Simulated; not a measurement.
Reactions of `CB[NH][AlH2]`.

Calculated with an electronic-structure code (gas phase, PBE0-D4/def2-TZVP geometries, no zero-point term in ΔE). CBS: MP2 limit from def2 TZ/QZ plus the TZ coupled-cluster correction, frozen cores. This one scheme is used for every species. def2 core potentials past Kr. For I outer-core shells are correlated without core-valence functions, which leaves a few kJ/mol of doubt a bond. One conformer a species, not always the lowest. Close contacts that the SMILES don't draw, and that count in the energies: H···Al 1.95 Å in `CB[NH][AlH2]`.

(1) Order these by ΔE at CCSD(T)/CBS, lowest first. (Estimate.)
A. `CB[NH][AlH2]` + HI → `[AlH2][I]` + `CBN`
B. `CB[NH][AlH2]` + `C=C[SiH3]` → `CB/C=C/[SiH3]` + `[NH2][AlH2]`
C. `CB[NH][AlH2]` + `CCF` → `CBC(C)F` + `[NH2][AlH2]`
D. `CB[NH][AlH2]` + `[NH2][AlH2]` → `[AlH2][NH][AlH2]` + `CBN`
E. `CB[NH][AlH2]` + `[SiH3]N[SiH3]` → `CBN([SiH3])[SiH3]` + `[NH2][AlH2]`
F. `CB[NH][AlH2]` + `OB1CC1` → `[AlH2][O]B1CC1` + `CBN`
G. `CB[NH][AlH2]` + H₂ → `[AlH3]` + `CBN`

Largest T1 diagnostic: 0.013, for `[AlH2][O]B1CC1`.

Answers

(1) A (-82.2 kJ/mol), F (-67.0 kJ/mol), D (-20.8 kJ/mol), E (-0.9 kJ/mol), G (+63.4 kJ/mol), B (+98.5 kJ/mol), C (+118.7 kJ/mol).

Wall times of runs on species here: PBE0-D4/def2-TZVP vibrational analysis (13 runs), 0.15 s to 3.5 min each. They ran on 2 to 4 threads of various AMD EPYC, Arm Neoverse and Intel Xeon processors (where recorded), plus one NVIDIA H100 GPU for one of the runs. Some shared hosts and GPUs; development build.
